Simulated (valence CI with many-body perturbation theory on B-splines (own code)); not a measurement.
**E1 line list for Rf XXIV**

Method: relativistic CI+MBPT: three valence electrons over a frozen Dirac-Fock core [Xe] 4f14 5d10, a basis of 7 s, 7 p, 7 d, 7 f, 4 g, 2 h functions for each j, with the one-electron correlation potential Σ1 (screened to all orders), the two-electron term Σ2, the three-electron term Σ3, Breit, model QED; selected single and double excitations, second order for the rest, scaled by the run's own slope (own B-spline code, finite nucleus).

No measured levels were compared; by estimate terms of the open shell hold to a few per cent of their energy, and close levels can change places; configurations with another count of f electrons can be misplaced by thousands of cm⁻¹. Excitations out of the core, of the other parity, are not computed and may begin above about 131 eV (a cautious bound); beyond it only levels of the ground parity were kept, without lifetimes. The start configuration was taken from a lighter ion of the sequence.

Lines 1 to 50 of 525 in falling wavelength, among levels below 1052700 cm⁻¹, chosen from the strongest by gf and those to the six lowest levels. Wavelengths and rates use the calculated energies, so an error of 2000 cm⁻¹ moves a line at 48.09 nm by 0.96 % and its rate by three times that or more. Electric multipoles are in the length gauge, E1 and E2 with the static RPA response of the core. Weak lines are less certain than strong ones. Lines between different terms over intervals too small for the method are left out, as are lines whose strength nearly cancels. The highest levels of a list are the least certain.

Levels are named by their leading jj configuration (3d3/2^4 stands for four electrons in 3d with j = 3/2), which in mixed levels can hold well under half, so a name can repeat and another be missing. Letters in brackets count levels of one name in rising energy.

```tsv
λ vac (nm)	Upper	Lower	A (s⁻¹)	S (a.u.) with core polarisation	S without
48.09	(5f5/2 5f7/2^2) J=7/2 [d]	(5f5/2^2 6s) J=9/2	6.30e+06	2.77e-03	4.11e-03
38.33	(5f5/2 6s 6p1/2) J=7/2	(5f7/2 6s^2) J=7/2	4.80e+07	1.07e-02	1.59e-02
37.27	(5f5/2 6s 6p1/2) J=5/2 [b]	(5f7/2 6s^2) J=7/2	4.91e+07	7.53e-03	1.12e-02
35.78	(5f5/2 6s 6p1/2) J=5/2 [a]	(5f5/2 6s^2) J=5/2	4.47e+08	6.06e-02	9.03e-02
35.20	(5f7/2 6s 6p1/2) J=7/2 [a]	(5f7/2 6s^2) J=7/2	4.12e+08	7.09e-02	1.05e-01
34.76	(5f7/2 6p1/2 6p3/2) J=9/2 [a]	(5f7/2 6s 6p3/2) J=9/2 [b]	1.33e+09	2.76e-01	4.14e-01
34.69	(5f7/2 6p1/2 6p3/2) J=7/2 [b]	(5f7/2 6s 6p3/2) J=5/2 [b]	6.54e+08	1.08e-01	1.66e-01
34.44	(5f5/2 6p1/2 6p3/2) J=7/2 [a]	(5f5/2 6s 6p3/2) J=5/2 [b]	1.41e+09	2.28e-01	3.46e-01
34.07	(5f5/2 6p1/2 6p3/2) J=9/2	(5f5/2 6s 6p3/2) J=7/2 [b]	2.71e+09	5.29e-01	8.09e-01
33.93	(5f7/2 6p1/2 6p3/2) J=5/2 [a]	(5f7/2 6s 6p3/2) J=7/2 [b]	1.13e+09	1.31e-01	1.99e-01
33.87	(5f7/2 6p1/2 6p3/2) J=9/2 [b]	(5f7/2 6s 6p3/2) J=9/2 [b]	7.48e+08	1.44e-01	2.22e-01
33.46	(5f5/2 6p1/2 6p3/2) J=7/2 [b]	(5f5/2 6s 6p3/2) J=7/2 [b]	1.61e+09	2.39e-01	3.62e-01
33.46	(5f7/2 6p1/2 6p3/2) J=11/2	(5f7/2 6s 6p3/2) J=9/2 [b]	3.39e+09	7.52e-01	1.15e+00
33.46	(5f5/2 5f7/2 6p1/2) J=9/2 [a]	(5f5/2 5f7/2 6s) J=7/2 [b]	1.39e+09	2.57e-01	3.78e-01
33.39	(5f5/2 6s 6p1/2) J=7/2	(5f5/2 6s^2) J=5/2	4.70e+09	6.91e-01	1.03e+00
33.34	(5f5/2 6p1/2 6p3/2) J=3/2 [a]	(5f5/2 6s 6p3/2) J=5/2 [b]	1.42e+09	1.04e-01	1.56e-01
33.34	(5f5/2 6p1/2 6p3/2) J=3/2 [b]	(5f5/2 6s 6p3/2) J=3/2 [b]	2.18e+09	1.59e-01	2.44e-01
33.26	(5f7/2 6p1/2 6p3/2) J=7/2 [b]	(5f7/2 6s 6p3/2) J=7/2 [b]	1.81e+09	2.63e-01	4.04e-01
33.17	(5f5/2^2 6p1/2) J=9/2	(5f5/2^2 6s) J=9/2	4.16e+09	7.49e-01	1.10e+00
33.09	(5f5/2 5f7/2 6p1/2) J=11/2 [a]	(5f5/2 5f7/2 6s) J=9/2 [b]	2.31e+09	4.95e-01	7.27e-01
33.07	(5f7/2 6p1/2 6p3/2) J=9/2 [b]	(5f7/2 6s 6p3/2) J=7/2 [b]	2.73e+09	4.87e-01	7.41e-01
32.95	(5f7/2 6p1/2 6p3/2) J=3/2	(5f7/2 6s 6p3/2) J=5/2 [b]	3.96e+09	2.79e-01	4.27e-01
32.94	(6s 6p1/2 6p3/2) J=5/2	(6s^2 6p3/2) J=3/2	3.88e+09	4.11e-01	6.30e-01
32.90	(5f7/2 6s 6p1/2) J=9/2	(5f7/2 6s^2) J=7/2	4.87e+09	8.56e-01	1.27e+00
32.84	(5f5/2 5f7/2 6p1/2) J=7/2 [a]	(5f5/2 5f7/2 6s) J=5/2 [a]	2.56e+09	3.58e-01	5.26e-01
32.83	(5f7/2 6p1/2 6p3/2) J=5/2 [b]	(5f7/2 6s 6p3/2) J=5/2 [b]	3.03e+09	3.18e-01	4.84e-01
32.76	(5f5/2 6s 6p1/2) J=3/2	(5f5/2 6s^2) J=5/2	4.73e+09	3.29e-01	4.89e-01
32.72	(5f5/2 6p1/2 6p3/2) J=5/2 [b]	(5f5/2 6s 6p3/2) J=5/2 [b]	2.34e+09	2.43e-01	3.71e-01
32.68	(5f5/2 5f7/2 6p1/2) J=5/2 [a]	(5f5/2 5f7/2 6s) J=7/2 [b]	2.25e+09	2.32e-01	3.43e-01
32.66	(5f5/2 5f7/2 6p1/2) J=7/2 [a]	(5f5/2 5f7/2 6s) J=9/2 [b]	2.21e+09	3.05e-01	4.50e-01
32.65	(5f5/2 5f7/2 6p1/2) J=13/2	(5f5/2 5f7/2 6s) J=11/2 [b]	5.69e+09	1.37e+00	2.01e+00
32.62	(5f7/2^2 6p1/2) J=7/2	(5f7/2^2 6s) J=7/2	2.59e+09	3.55e-01	5.22e-01
32.62	(5f5/2^2 6p1/2) J=5/2	(5f5/2^2 6s) J=5/2	4.64e+09	4.76e-01	7.02e-01
32.62	(5f5/2 5f7/2 6p1/2) J=1/2	(5f5/2 5f7/2 6s) J=3/2 [b]	5.87e+09	2.01e-01	2.97e-01
32.61	(5f5/2 6p1/2 6p3/2) J=1/2	(5f5/2 6s 6p3/2) J=3/2 [b]	3.58e+09	1.22e-01	1.87e-01
32.59	(5f5/2 6s 6p1/2) J=5/2 [b]	(5f5/2 6s^2) J=5/2	5.28e+09	5.41e-01	8.06e-01
32.49	(5f7/2^2 6p1/2) J=3/2	(5f7/2^2 6s) J=3/2	1.67e+09	1.13e-01	1.66e-01
32.44	(5f5/2 5f7/2 6p1/2) J=5/2 [a]	(5f5/2 5f7/2 6s) J=5/2 [a]	2.67e+09	2.70e-01	3.97e-01
32.42	(5f7/2^2 6p1/2) J=11/2	(5f7/2^2 6s) J=11/2	3.45e+09	6.97e-01	1.03e+00
32.41	(5f7/2 6s 6p1/2) J=5/2	(5f7/2 6s^2) J=7/2	5.07e+09	5.11e-01	7.60e-01
32.39	(5f5/2 5f7/2 6p1/2) J=5/2 [b]	(5f5/2 5f7/2 6s) J=3/2 [b]	1.82e+09	1.83e-01	2.69e-01
32.33	(5f5/2^2 6p1/2) J=9/2	(5f5/2^2 6s) J=7/2	6.54e+09	1.09e+00	1.60e+00
32.29	(5f5/2 5f7/2 6p1/2) J=3/2 [a]	(5f5/2 5f7/2 6s) J=5/2 [b]	7.00e+09	4.65e-01	6.87e-01
32.28	(5f5/2 5f7/2 6p1/2) J=3/2 [a]	(5f5/2 5f7/2 6s) J=3/2 [a]	2.59e+09	1.72e-01	2.53e-01
32.24	(5f5/2 5f7/2 6p1/2) J=9/2 [a]	(5f5/2 5f7/2 6s) J=7/2 [a]	5.10e+08	8.44e-02	1.24e-01
32.23	(5f7/2 6s 6p1/2) J=7/2 [b]	(5f7/2 6s^2) J=7/2	5.77e+09	7.63e-01	1.14e+00
32.21	(5f5/2 5f7/2 6p1/2) J=11/2 [b]	(5f5/2 5f7/2 6s) J=11/2 [b]	3.47e+09	6.88e-01	1.01e+00
32.19	(5f5/2 5f7/2 6p1/2) J=3/2 [b]	(5f5/2 5f7/2 6s) J=1/2	3.46e+09	2.28e-01	3.35e-01
32.18	(5f7/2^2 6p1/2) J=5/2	(5f7/2^2 6s) J=3/2	5.84e+09	5.77e-01	8.49e-01
32.15	(5f5/2 5f7/2 6p1/2) J=11/2 [a]	(5f5/2 5f7/2 6s) J=9/2 [a]	3.30e+09	6.49e-01	9.54e-01
```

The calculation behind this took 4.4 min on one thread of Intel Xeon at 2.3 GHz. The host was shared with other jobs, which can slow a run.
